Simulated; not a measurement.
Neutral fermium, 100 electrons, occupied as [Rn] 5f12 7s2.

All-electron calculation, scalar-relativistic Kohn-Sham, r2SCAN, spin-unpolarised, spherical densities, finite nucleus; meta-GGA in the generalised Kohn-Sham scheme; Fermi nuclear charge, rms radius 5.89 fm (estimated from 0.836 A^(1/3) + 0.57 fm). Program: a radial shooting solver on a logarithmic mesh with Libxc functionals.

Energy parts (hartree):
total: -34696.8838
kinetic: 42396.3686
electron-nucleus: -89308.8637
Hartree: 12766.1366
exchange-correlation: -550.5253

Orbitals (lengths in bohr, moments of r in powers of bohr; r(90%) holds 90 % of the orbital's charge):
orbital  occ.  eigenvalue (hartree)  r(90%)   <1/r>
1s          2             -5244.533  0.0225   143.7
2s          2             -1014.872  0.0790   33.97
2p          6             -815.6689  0.0789   26.92
3s          2             -263.4728   0.191   12.41
3p          6             -209.0635   0.204   10.46
3d         10             -167.6879   0.193   9.591
4s          2             -70.55850   0.399   5.435
4p          6             -52.80189   0.439   4.673
4d         10             -36.95492   0.464   4.211
4f         14             -20.95382   0.467   3.868
5s          2             -16.21290   0.801   2.501
5p          6             -10.55529   0.914   2.128
5d         10              -5.12092    1.08   1.791
5f         12              -0.18859    1.81   1.212
6s          2              -2.25079    1.79   1.057
6p          6              -0.95007    2.34  0.8048
7s          2              -0.15175    5.80  0.3180

The highest occupied level is 7s at -4.129 eV. The density falls to 0.001 e/bohr^3 at r = 5.06 bohr.

Run time: the calculation behind this took 0.22 s of wall time on one thread of Arm Neoverse N1. The host was shared with other jobs, which can slow a run.
